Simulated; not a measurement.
The numbers below are computed, except where a source is named.
All-electron atom: Ac I in [Rn] 6d1 7s1.5 7p0.5 (fractional occupations, a model configuration).

Level of theory: Dirac Kohn-Sham, SOGGA, spin-unpolarised, spherical densities, point nucleus; open shells are shared between the two j in proportion to 2j + 1 (a radial shooting solver on a logarithmic mesh with Libxc functionals).

Energy parts (eV):
part                       energy
total                  -701477.91
kinetic                 846045.40
electron-nucleus      -1798997.99
Hartree                 263536.78
exchange-correlation    -12062.10

Orbitals (lengths in bohr, moments of r in powers of bohr):
\begin{tabular}{lrrrr}
orbital & occ. & eigenvalue (eV) & <r> & <r^4> \\ \hline
1s1/2 & 2 & -106856.5 & 0.01432 & 2.329e-07 \\
2s1/2 & 2 & -19705.43 & 0.05942 & 0.00003216 \\
2p1/2 & 2 & -18977.97 & 0.04833 & 0.00001859 \\
2p3/2 & 4 & -15728.21 & 0.05815 & 0.00003336 \\
3s1/2 & 2 & -4912.791 & 0.1546 & 0.001148 \\
3p1/2 & 2 & -4583.242 & 0.1455 & 0.0009805 \\
3p3/2 & 4 & -3841.204 & 0.1633 & 0.001503 \\
3d3/2 & 4 & -3314.161 & 0.1411 & 0.0009607 \\
3d5/2 & 6 & -3161.120 & 0.1463 & 0.001087 \\
4s1/2 & 2 & -1220.420 & 0.3375 & 0.02381 \\
4p1/2 & 2 & -1073.712 & 0.3366 & 0.02450 \\
4p3/2 & 4 & -883.5431 & 0.3725 & 0.03635 \\
4d3/2 & 4 & -648.3535 & 0.3711 & 0.03913 \\
4d5/2 & 6 & -613.1166 & 0.3820 & 0.04374 \\
4f5/2 & 6 & -304.8222 & 0.3762 & 0.05061 \\
4f7/2 & 8 & -295.9478 & 0.3817 & 0.05350 \\
5s1/2 & 2 & -262.0741 & 0.7147 & 0.4596 \\
5p1/2 & 2 & -206.8888 & 0.7479 & 0.5670 \\
5p3/2 & 4 & -164.1554 & 0.8282 & 0.8532 \\
5d3/2 & 4 & -83.9100 & 0.9451 & 1.581 \\
5d5/2 & 6 & -77.7308 & 0.9748 & 1.793 \\
6s1/2 & 2 & -40.9795 & 1.602 & 11.84 \\
6p1/2 & 2 & -25.6972 & 1.807 & 20.11 \\
6p3/2 & 4 & -18.9541 & 2.045 & 33.52 \\
7s1/2 & 1.5 & -4.2798 & 4.296 & 657.6 \\
6d3/2 & 0.4 & -2.9078 & 3.374 & 343.6 \\
6d5/2 & 0.6 & -2.5106 & 3.568 & 436.4 \\
7p1/2 & 0.166667 & -1.8257 & 5.575 & 2034 \\
7p3/2 & 0.333333 & -1.2978 & 6.405 & 3597 \\
\end{tabular}

The highest occupied level is 7p3/2 at -1.298 eV. The density falls to 0.001 e/bohr^3 at r = 5.60 bohr.

Time and hardware: the run behind this needed 0.33 s of wall time on one thread (processor not recorded).
